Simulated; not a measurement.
Ar3+, configuration [He] 2s1 2p6 3s2 3p4 (not the ground configuration).

All-electron calculation, scalar-relativistic Kohn-Sham, LDA (Slater exchange, Perdew-Wang correlation), spin-polarised, spherical densities, finite nucleus; open shells are filled with parallel spins first; Fermi nuclear charge, rms radius 3.4274 fm. Program: a radial shooting solver on a logarithmic mesh with Libxc functionals.

Energy parts (eV):
part                      energy
total                 -13973.683
kinetic                14038.840
electron-nucleus      -32550.540
Hartree                 5271.925
exchange-correlation    -733.908

Orbitals (lengths in bohr, moments of r in powers of bohr):
orbital  occ.  eigenvalue (eV)  <1/r>
1s up       1        -3198.659  17.66
1s down     1        -3195.023  17.66
2s up       1        -369.8640  3.610
2s down     0        -364.7062  3.604
2p up       3        -305.5869  3.521
2p down     3        -300.6088  3.518
3s up       1         -71.0910  1.137
3s down     1         -68.0343  1.124
3p up       3         -55.0722  1.041
3p down     1         -52.2408  1.025

The highest occupied level is 3p down at -52.241 eV. The configuration is held as typed, so some empty levels lie below it. The density falls to 0.001 e/bohr^3 at r = 2.93 bohr. The spin density at the nucleus is 167.7 e/bohr^3 (1s 1.3, 2s 166.0, 3s 0.5). Summed over all electrons, <r^2> = 12.85 bohr^2, which gives a Langevin (diamagnetic) susceptibility term of -10.2 x 10^-6 cm^3/mol. Spin moment in Bohr magnetons: 3. The electron density at the nucleus is 4184 e/bohr^3 (large components only).

Time and hardware: the run behind this took 0.09 s (wall time) on one thread (processor not recorded).
